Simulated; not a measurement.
Reaction (formal exchange of groups at a Te–B bond): `OB[TeH]` + `C#CF` → `FC#C[TeH]` + `BO`

Program: an electronic-structure code. Geometries: PBE0-D4/def2-TZVP. ΔE: electronic, gas phase. CBS: MP2 limit from def2 TZ/QZ plus the TZ coupled-cluster correction, frozen cores. This one scheme is used for every species. Functionals use def2-TZVPP. def2 core potentials past Kr. For Te outer-core shells are correlated without core-valence functions, which leaves a few kJ/mol of doubt a bond. One conformer a species, not always the lowest.

| level | ΔE (eV) |
| --- | --- |
| B97M-V | 0.76 |
| r2SCANh-D4 | 0.86 |
| ωB97M-V | 0.78 |
| PBE | 0.82 |
| revPBE | 0.80 |
| PBE0 | 0.83 |
| CAM-B3LYP | 0.75 |
| SCS-MP2/def2-TZVPP | 0.71 |

(1) What does CCSD(T)/CBS give? (An estimate is asked.)

Largest T1 diagnostic among the species: 0.014.

## Answers

(1) The program gave: +0.80 eV. The listed levels differ from it by -0.04, 0.06, -0.02, 0.02, 0.00, 0.03, -0.05, -0.09 eV.

In def2-TZVPP, CCSD(T) changes the Hartree–Fock value by +0.03 eV (the triples alone add +0.00 eV) and MP2 changes it by +0.04 eV. At CCSD(T), def2-SVP lies +0.04 eV from the extrapolated value and def2-TZVPP −0.03 eV.

CCSD(T)/CBS has its own doubt, a few kJ/mol and more with outer-core shells, so smaller differences from it don't rank the levels.

Wall-clock times of runs on species here (4 to 6 atoms): CCSD(T)/def2-SVP single point (4 runs), 0.3 to 8 s each; PBE0-D4/def2-TZVP vibrational analysis (4 runs), 13 s to 1.7 min each. They ran on 2 threads of various AMD EPYC, Arm Neoverse and Intel Xeon processors (where recorded). Some hosts were shared, and the program was a development build.
